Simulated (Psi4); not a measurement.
Psi4 was given this input:
```
memory 2 GB

molecule mol {
0 2
  C     1.151376   -0.546785    0.072602
  C     0.092025    0.465004    0.178163
  O    -1.133681   -0.059709   -0.274132
  H    -1.817672    0.613151   -0.199341
  H    -0.001816    0.811153    1.228697
  H     0.365099    1.366238   -0.409592
  H     2.148396   -0.305058    0.377799
  H     0.915036   -1.517121   -0.309098
}

set basis 6-311++g**
set reference uks

energy('pbe')
print_variables()
```

Task: What does this run give for the number of basis functions, <S^2>, dipole moment?

Result: 
```
Item                        Value
-------------------------  ------
number of basis functions     101
<S^2>                       0.753
dipole moment              1.87 D
```

These values belong to the state on which the SCF converged, which isn't shown to be the lowest.
